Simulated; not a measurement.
Z-matrix (Å, degrees):
```
C
O 1 1.416
H 1 1.093 2 111.1
H 1 1.091 2 108.7 3 -120.8
H 1 1.091 2 108.7 3 120.9
B 2 1.340 1 122.5 3 0.4
Si 6 2.021 2 118.6 1 177.4
H 6 1.207 2 119.1 1 -0.1
Si 7 2.344 6 108.4 2 -98.0
H 7 1.491 6 113.2 2 22.1
H 7 1.492 6 111.1 2 144.3
H 9 1.488 7 111.6 6 -179.5
H 9 1.489 7 110.3 6 60.1
H 9 1.489 7 110.3 6 -59.1
```

The species carries charge 0 and has multiplicity 1.

Question: List the B3LYP/def2-TZVPP orbital energies in eV. (Best estimate.)

Answer: The calculation gave: Occupied: -1798.64, -1798.29, -521.54, -278.48, -184.22, -143.21, -142.91, -98.52, -98.52, -98.52, -98.23, -98.22, -98.19, -28.77, -19.52, -15.45, -14.76, -13.50, -13.09, -12.97, -11.34, -9.76, -9.70, -9.43, -9.33, -9.04, -8.10, -7.36. Lowest empty: -1.35, 0.33, 0.48, 0.85, 0.93, 1.26, 1.45, 1.76.

B3LYP here is the variant with VWN-RPA as its local correlation; programs differ in this.
